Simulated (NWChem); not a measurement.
|  | SMILES | formula | geometry optimised at |
|---|---|---|---|
| A | C[O][PbH] | CH4OPb, singlet | PBE0/def2-SVP |
| B | CC#C[SiH](F)F | C3H4F2Si | PBE-D3(BJ)/def2-SVP |
| C | [Al]([SiH3])([OH])[OH] | AlSiH5O2 | PBE-D3(BJ)/def2-SVP |
| D | [O]=[Mo]([Cl])(=[O])[F] | MoO2ClF | PBE0/def2-SVP |

Question: Rank by dipole moment, lowest first, as NWChem gives it at TPSSh/def2-SVP; def2 core potentials past Kr. Flexible species stand in one conformer each, which need not be the lowest.

Answer: D (1.01 D), A (1.59 D), C (3.01 D), B (3.52 D)
